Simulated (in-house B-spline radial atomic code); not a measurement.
Whole-atom quantities along the 29-electron series, configuration [Ar] 3d10 4s1. Breit and QED terms are first order and not part of the total energy; the density at the nucleus is averaged over the nuclear charge. Computed with a radial B-spline atomic code at the basis-set limit: Dirac-Hartree-Fock, average of the configuration, finite nuclei.

```
  ion    Z  E/Z² (Eh)  Σ<r²> (bohr²)  n(0)/Z³ (bohr⁻³)  Lamb diamagnetic shielding (ppm)  repulsion over attraction  Breit energy (eV)  self-energy (eV)  vacuum polarisation (eV)  Dirac less non-relativistic energy (Eh)
Pu65+   94    -2.9287         0.4961            7.5839                           11738.9                   0.057473             996.62           1004.73                   -245.36                                 -2570.58
Am66+   95          ?              ?                 ?                                 ?                          ?                  ?                 ?                         ?                                        ?
Cm67+   96    -2.9541        0.46869            8.4711                           12169.9                    0.05589            1074.12            1102.9                   -278.59                                 -2844.25
Bk68+   97     -2.967        0.45572            8.9254                           12392.1                   0.055113            1114.67           1155.33                   -296.78                                  -2990.2
Cf69+   98      -2.98        0.44322            9.3805                           12619.1                   0.054346            1156.47           1210.07                   -316.09                                 -3142.51
Es70+   99    -2.9933        0.43115            9.8881                           12851.6                   0.053586             1199.6           1267.29                   -336.78                                 -3301.83
Fm71+  100    -3.0067         0.4195            10.396                           13089.3                   0.052835            1244.07            1327.1                   -358.75                                 -3468.05
Md72+  101    -3.0204        0.40825            10.972                           13333.2                   0.052089            1289.97           1389.72                   -382.35                                 -3641.98
No73+  102    -3.0343        0.39738            11.587                           13583.4                    0.05135            1337.34            1455.3                   -407.59                                 -3823.74
Lr74+  103          ?              ?                 ?                                 ?                          ?                  ?                 ?                         ?                                        ?
Rf75+  104          ?              ?                 ?                                 ?                          ?                  ?                 ?                         ?                                        ?
Db76+  105    -3.0774        0.36688            13.629                           14373.5                   0.049171            1488.72           1672.18                   -494.08                                 -4418.94
```

**Question.** Fill in the row of Am66+.

**Answer.** E/Z² (Eh): -2.9413; Σ<r²> (bohr²): 0.48214; n(0)/Z³ (bohr⁻³): 7.9703; Lamb diamagnetic shielding (ppm): 11951.6; repulsion over attraction: 0.056679; Breit energy (eV): 1034.74; self-energy (eV): 1052.72; vacuum polarisation (eV): -261.3; Dirac less non-relativistic energy (Eh): -2704.08.

**Question.** Fill in the row of Lr74+.

**Answer.** E/Z² (Eh): -3.0484; Σ<r²> (bohr²): 0.38687; n(0)/Z³ (bohr⁻³): 12.182; Lamb diamagnetic shielding (ppm): 13839.2; repulsion over attraction: 0.05062; Breit energy (eV): 1386.16; self-energy (eV): 1524.04; vacuum polarisation (eV): -434.31; Dirac less non-relativistic energy (Eh): -4013.15.

**Question.** Fill in the row of Rf75+.

**Answer.** E/Z² (Eh): -3.0628; Σ<r²> (bohr²): 0.37671; n(0)/Z³ (bohr⁻³): 12.881; Lamb diamagnetic shielding (ppm): 14102.7; repulsion over attraction: 0.049892; Breit energy (eV): 1436.62; self-energy (eV): 1596.24; vacuum polarisation (eV): -463.17; Dirac less non-relativistic energy (Eh): -4211.58.

**Question.** With what power of Z does the column «Σ<r²> (bohr²)» change over this range?

**Answer.** A fit of the logarithm of its size against log Z from Z = 94 to 105 has slope -2.73. Unscreened non-relativistic hydrogenic orbitals would give -2.

Run times: 24 timed runs behind this took 0.04 to 0.94 s of wall time each (median 0.26 s), on one thread (processor not recorded).
